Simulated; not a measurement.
All-electron atom: Md III in [Rn] 5f13 (the NIST ground configuration).

All-electron calculation, scalar-relativistic Kohn-Sham, LDA (Slater exchange, Perdew-Wang correlation), spin-polarised, spherical densities, finite nucleus; open shells are filled with parallel spins first (spin-orbit coupling, left out, can overturn this in heavy ions); Fermi nuclear charge, rms radius 5.89 fm (estimated from 0.836 A^(1/3) + 0.57 fm). Program: a radial shooting solver on a logarithmic mesh with Libxc functionals.

Energy parts (eV):
| part | energy |
|---|---|
| total | -968471.93 |
| kinetic | 1189453.39 |
| electron-nucleus | -2497651.07 |
| Hartree | 354522.29 |
| exchange-correlation | -14796.53 |

Orbitals (lengths in bohr, moments of r in powers of bohr; <r^-3> diverges for s and p1/2; r(90%) holds 90 % of the orbital's charge):
| orbital | occ. | eigenvalue (eV) | <r^-3> | r(90%) | <r^2> |
|---|---|---|---|---|---|
| 1s down | 1 | -146119.8 | - | 0.0221 | 0.0001990 |
| 1s up | 1 | -146119.8 | - | 0.0221 | 0.0001990 |
| 2s up | 1 | -28365.25 | - | 0.0778 | 0.002934 |
| 2s down | 1 | -28365.24 | - | 0.0778 | 0.002934 |
| 2p up | 3 | -22707.41 | 71400 | 0.0780 | 0.002775 |
| 2p down | 3 | -22707.40 | 71400 | 0.0780 | 0.002775 |
| 3s up | 1 | -7377.816 | - | 0.189 | 0.01885 |
| 3s down | 1 | -7377.672 | - | 0.189 | 0.01885 |
| 3p up | 3 | -5839.965 | 17970 | 0.202 | 0.02107 |
| 3p down | 3 | -5839.813 | 17970 | 0.202 | 0.02107 |
| 3d up | 5 | -4691.416 | 1816 | 0.190 | 0.01770 |
| 3d down | 5 | -4691.291 | 1817 | 0.190 | 0.01770 |
| 4s up | 1 | -1985.640 | - | 0.393 | 0.08532 |
| 4s down | 1 | -1985.534 | - | 0.393 | 0.08532 |
| 4p up | 3 | -1485.215 | 4964 | 0.433 | 0.1025 |
| 4p down | 3 | -1485.117 | 4964 | 0.433 | 0.1025 |
| 4d up | 5 | -1047.892 | 465.4 | 0.458 | 0.1107 |
| 4d down | 5 | -1047.783 | 465.4 | 0.457 | 0.1107 |
| 4f up | 7 | -608.1111 | 107.7 | 0.459 | 0.1041 |
| 4f down | 7 | -607.9606 | 107.7 | 0.459 | 0.1041 |
| 5s up | 1 | -469.0551 | - | 0.783 | 0.3453 |
| 5s down | 1 | -468.6229 | - | 0.783 | 0.3452 |
| 5p up | 3 | -307.4552 | 1301 | 0.897 | 0.4483 |
| 5p down | 3 | -306.9289 | 1302 | 0.897 | 0.4481 |
| 5d up | 5 | -156.8539 | 102.4 | 1.06 | 0.6046 |
| 5d down | 5 | -156.2675 | 102.5 | 1.06 | 0.6044 |
| 6s up | 1 | -77.3636 | - | 1.75 | 1.685 |
| 6s down | 1 | -76.8792 | - | 1.75 | 1.690 |
| 6p up | 3 | -40.7277 | 188.6 | 2.28 | 2.785 |
| 6p down | 3 | -40.3936 | 187.1 | 2.29 | 2.800 |
| 5f up | 7 | -20.8714 | 12.33 | 1.73 | 1.427 |
| 5f down | 6 | -20.3309 | 12.27 | 1.75 | 1.444 |

The highest occupied level is 5f down at -20.331 eV. The electron density at the nucleus is 1.489e+07 e/bohr^3 (large components only). The density falls to 0.001 e/bohr^3 at r = 3.46 bohr. For comparison, the ionisation energy in NIST's Atomic Spectra Database is 24.3 eV (semi-empirical). In exact Kohn-Sham theory the highest level is minus the ionisation energy, but local and semilocal functionals leave it too shallow, through self-interaction and a potential that decays too fast; potentials with the right tail come closer.

Run time: the run behind this needed 0.34 s on one thread (processor not recorded).
